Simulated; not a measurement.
Consider the formal hydrolysis of a B–N bond: `NB1CC1Br` + H₂O → `OB1CC1Br` + NH₃.

Calculated with an electronic-structure code (gas phase, PBE0-D4/def2-TZVP geometries, no zero-point term in ΔE). CCSD(T)/CBS is the MP2 limit (def2-TZVPP, def2-QZVPP) plus CCSD(T) − MP2 in def2-TZVPP, frozen cores. This one scheme is used for every species. Functionals use def2-TZVPP. For Br outer-core shells are correlated without core-valence functions, which leaves a few kJ/mol of doubt a bond. Scalar relativity is left out up to krypton. One conformer a species, not always the lowest.

```csv
level,ΔE (kcal/mol)
r2SCAN,0.8
CCSD/def2-TZVPP,1.1
HF/def2-QZVPP,-0.2
CCSD/CBS(def2),1.7
```

Q: What does CCSD(T)/CBS give? (Best estimate.)

A: Computed: +1.8 kcal/mol. The listed levels differ from it by -1.0, -0.7, -2.0, -0.1 kcal/mol.

Largest T1 diagnostic among the species: 0.010.

In def2-TZVPP, CCSD(T) changes the Hartree–Fock value by +1.3 kcal/mol (the triples alone add +0.1 kcal/mol) and MP2 changes it by +1.9 kcal/mol.

CCSD(T)/CBS has its own doubt, a few kJ/mol and more with outer-core shells, so smaller differences from it don't rank the levels.

Wall times of runs on species here (3 to 10 atoms): PBE0-D4/def2-TZVPP single point (4 runs), 0.2 to 2.8 s each; CCSD(T)/def2-TZVPP single point (4 runs), 0.3 s to 2.6 min each. They ran on 2 to 4 threads of various AMD EPYC, Arm Neoverse and Intel Xeon processors (where recorded). Some hosts were shared, and the program was a development build.
